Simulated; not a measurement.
Reactions of C3H5ClSn, SMILES `C#[C][SnH]([CH3])[Cl]`.

Gas-phase electronic energies from the program, PBE0-D4/def2-TZVP geometries. CCSD(T)/CBS is the MP2 limit (def2-TZVPP, def2-QZVPP) plus CCSD(T) − MP2 in def2-TZVPP, frozen cores. This one scheme is used for every species. Functionals use def2-TZVPP. Elements past krypton have def2 core potentials. For Sn outer-core shells are correlated without core-valence functions, which leaves a few kJ/mol of doubt a bond. One conformer a species, not always the lowest.

| reaction | CCSD(T)/CBS(def2) (kJ/mol) |
| --- | --- |
| `C#[C][SnH]([CH3])[Cl]` + H–F → `C#[C][SnH]([CH3])[F]` + HCl | ? |
| `C#[C][SnH]([CH3])[Cl]` + H₂ → `C#[C][SnH2][Cl]` + CH₄ | -25 |
| `C#[C][SnH]([CH3])[Cl]` + HCl → `C#[C][SnH]([Cl])[Cl]` + CH₄ | -96 |
| `C#[C][SnH]([CH3])[Cl]` + NH₃ → `[CH3][SnH]([NH2])[Cl]` + acetylene | 21 |

Q: Fill in the missing values. (Estimate.)

A: Computed: `C#[C][SnH]([CH3])[Cl]` + H–F → `C#[C][SnH]([CH3])[F]` + HCl: +38.1 kJ/mol.

Largest T1 diagnostic: 0.013, for `C#[C][SnH]([CH3])[F]`.

Wall times of runs on species here: MP2/def2-QZVPP single point (4 runs), 11 to 19 s each. They ran on 4 threads of Arm Neoverse V1 or Arm Neoverse V2 (where recorded). Some shared hosts; development build.
